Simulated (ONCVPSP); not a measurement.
**Configuration tests for radium (Ra) (ONCV)**

- Element: radium
- Generator: ONCVPSP 4.0.1
- Type: optimised norm-conserving Vanderbilt (ONCV)
- Functional: PBEsol
- Relativity: scalar-relativistic
- Frozen core: [Xe] 4f14 5d10
- Valence charge: 10
- Reference configuration: 6s2 6p6 7s1 7p1
- Partial waves: 6s+7s: rc 2.50 bohr, ncon 4, nbas 9, qcut 4.2 1/bohr, 2 projectors; 6p+7p: rc 3.90 bohr, ncon 4, nbas 7, qcut 3.5 1/bohr, 2 projectors; d scattering state at 0.45 Ha: rc 3.35 bohr, ncon 3, nbas 8, qcut 2.6 1/bohr, 1 projector; f scattering state at 0.03 Ha: rc 3.85 bohr, ncon 4, nbas 9, qcut 2.5 1/bohr, 2 projectors, debl 1.9 Ha
- Local potential: polynomial inside 2.40 bohr (lpopt 5, dvloc0 3 Ha)
- Core correction: Teter function, fcfact 2, rcfact 1.55

In the d channel the program set the typed energies aside and used 0.050 Ha.

Energies are relative to the spin-unpolarised reference configuration 6s2 6p6 7s1 7p1; without spin polarisation the order of configurations can differ from experiment.

```
valence configuration  charge  ΔE all-electron (eV)  error AE − PS (meV)
      6s2 6p6 7s2 7p0       0                -2.371                 -0.9
      6s2 6p6 7s0 7p0      +2                13.176                 -4.7
```

Question: What are ΔE and the potential's error for 6s2 6p5 7s2 7p0?

Answer: ΔE = 18.465 eV all-electron; the error (AE − PS) is -85 meV.

Question: What are ΔE and the potential's error for 6s2 6p6 7s1 7p0?

Answer: ΔE = 3.101 eV all-electron; the error (AE − PS) is -1.1 meV.

Run time: the ONCVPSP run behind this took 6.7 s on one thread (processor not recorded).
